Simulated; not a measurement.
Reactions of CH₇B₂FSi, SMILES `BB(C)[SiH2]F`.

Gas-phase electronic energies from the program, PBE0-D4/def2-TZVP geometries. CBS: MP2 limit from def2 TZ/QZ plus the TZ coupled-cluster correction, frozen cores. Elements past krypton have def2 core potentials. For I, Se outer-core shells are correlated without core-valence functions, which leaves a few kJ/mol of doubt a bond. Scalar relativity is left out up to krypton. One conformer a species, not always the lowest. Close contacts that the SMILES don't draw, and that count in the energies: I···B 2.66 Å in `BB(C)I`.

**Question.** Order these by ΔE at CCSD(T)/CBS, lowest first. (Best estimate.)
A. `BB(C)[SiH2]F` + `O[Si](O)(F)F` → `B[Si](O)(O)F` + `CB(F)[SiH2]F`
B. `BB(C)[SiH2]F` + H₂Se → `F[SiH2][SeH]` + `BBC`
C. `BB(C)[SiH2]F` + `BC([SiH3])OC` → `BB(C)OC` + `BC([SiH3])[SiH2]F`
D. `BB(C)[SiH2]F` + `Cl[SiH](Cl)I` → `BB(C)I` + `F[SiH2][SiH](Cl)Cl`
E. `BB(C)[SiH2]F` + `BCSC[SiH3]` → `BCS[SiH2]F` + `BB(C)C[SiH3]`

**Answer.** C (-2.78 eV), E (-1.45 eV), B (-0.80 eV), D (-0.11 eV), A (+0.48 eV).

Largest T1 diagnostic: 0.013, for `BC([SiH3])OC`.

Wall times of runs on species here (3 to 15 atoms): PBE0-D4/def2-TZVP relaxation (16 runs), 3.7 s to 2.7 min each; PBE0-D4/def2-TZVP vibrational analysis (10 runs), 4.5 s to 2.9 min each. They ran on 2 to 4 threads of various AMD EPYC, Arm Neoverse and Intel Xeon processors (where recorded). Some hosts were shared with other jobs. The program was a development build.
